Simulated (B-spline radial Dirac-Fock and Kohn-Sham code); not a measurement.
These are calculated numbers from a radial finite-basis atomic code; the model is Dirac-Fock (average of configuration) total-energy differences with a finite nucleus, the Breit interaction including its frequency dependence, and self-energy and vacuum-polarisation corrections. Free neutral atoms.

Q: Order these X-ray lines by photon energy, lowest first.
A. Zr Kβ2'
B. Np Lγ1
C. Es Lℓ
D. Tc Kβ3
E. Am Lα2
F. Bk Lβ5

A: C (13394.2 eV), E (14410.7 eV), A (17968.7 eV), F (19310.9 eV), D (20594.3 eV), B (20780.5 eV).
